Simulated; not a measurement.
Results of a calculation; reference values are marked as such.
Species: the technetium ion Tc+. Configuration: [Ar] 3d10 4s2 4p5 4d5 5s2 (not the ground configuration). Level of theory: Dirac Kohn-Sham, LDA (Slater exchange, Perdew-Wang correlation), spin-unpolarised, spherical densities, point nucleus; open shells fill j = l - 1/2 first (a radial shooting solver on a logarithmic mesh with Libxc functionals).

Unscreened Slater integrals over Kohn-Sham orbitals (hartree). Large and small components are both included. Empty in this configuration: 5p1/2.

F0(5s1/2,5s1/2): 0.31362
F0(5s1/2,4d5/2): 0.37630
G2(5s1/2,4d5/2): 0.072758
F0(5s1/2,4d3/2): 0.37696
G2(5s1/2,4d3/2): 0.071131
F0(5s1/2,4p3/2): 0.39290
G1(5s1/2,4p3/2): 0.028057
F0(5s1/2,5p1/2): 0.28108
G1(5s1/2,5p1/2): 0.18337
F0(4d5/2,4d5/2): 0.57650
F2(4d5/2,4d5/2): 0.28672
F4(4d5/2,4d5/2): 0.18688
F0(4d5/2,4d3/2): 0.57931
F2(4d5/2,4d3/2): 0.28814
G2(4d5/2,4d3/2): 0.28803
G4(4d5/2,4d3/2): 0.18776
F0(4d5/2,4p3/2): 0.65453
F2(4d5/2,4p3/2): 0.31865
G1(4d5/2,4p3/2): 0.39745
G3(4d5/2,4p3/2): 0.24220
F0(4d5/2,5p1/2): 0.31967
G3(4d5/2,5p1/2): 0.037040
F0(4d3/2,4d3/2): 0.58217
F2(4d3/2,4d3/2): 0.28961
F0(4d3/2,4p3/2): 0.65865
F2(4d3/2,4p3/2): 0.32177
G1(4d3/2,4p3/2): 0.40243
G3(4d3/2,4p3/2): 0.24531
F0(4d3/2,5p1/2): 0.32007
G1(4d3/2,5p1/2): 0.044685
F0(4p3/2,4p3/2): 0.77312
F2(4p3/2,4p3/2): 0.40549
F0(4p3/2,5p1/2): 0.32996
G2(4p3/2,5p1/2): 0.017827
F0(5p1/2,5p1/2): 0.25819

Cost: the run behind this needed 0.2 s on one thread (processor not recorded).
